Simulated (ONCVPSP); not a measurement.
## sulfur: ONCV pseudisation with PBE, scalar-relativistic reference atom.

S, optimised norm-conserving Vanderbilt (ONCV), made with ONCVPSP 4.0.1 (PBE, scalar-relativistic). Core [Ne], reference 3s2 3p4. Waves: 3s: rc 1.15 bohr, ncon 3, nbas 7, qcut 4.9 1/bohr, 2 projectors, debl 0.7 Ha; 3p: rc 1.80 bohr, ncon 3, nbas 7, qcut 5 1/bohr, 2 projectors, debl 2.1 Ha; d scattering state at 0.27 Ha: rc 1.85 bohr, ncon 3, nbas 7, qcut 5.6 1/bohr, 2 projectors, debl 0.45 Ha. Local part: polynomial inside 0.75 bohr (lpopt 5, dvloc0 4 Ha). Core correction: Teter function, fcfact 3, rcfact 1.6.

All-electron outer shells of the reference configuration (PBE, scalar-relativistic, ld1.x):

```
shell  level (eV)  outermost node (bohr)  outermost maximum (bohr)
   2s     -211.71                   0.13                      0.39
   2p     -156.51                      –                      0.33
   3s      -17.26                   0.60                      1.40
   3p       -7.01                   0.58                      1.61
```

Results:

```json
{
  "Cutoffs needed": "12 Ha and 44 Ha (the cutoffs (Ha) at which the residual kinetic energy of the hardest occupied pseudo-wave falls to 1 and 0.1 mHa per electron)",
  "Ghost test": "no bound ghost flagged; GHOST(+) flagged for s at 74.6 eV",
  "Largest excitation error": "-4.7 meV (all-electron minus pseudo) for 3s2 3p1, out of 4 test configurations",
  "rms error of d²Exc/dni dnj": "1.46 mHa without and 1.60 mHa with the model core"
}
```

Generation and tests took about 3.3 s on one core of a shared server CPU.
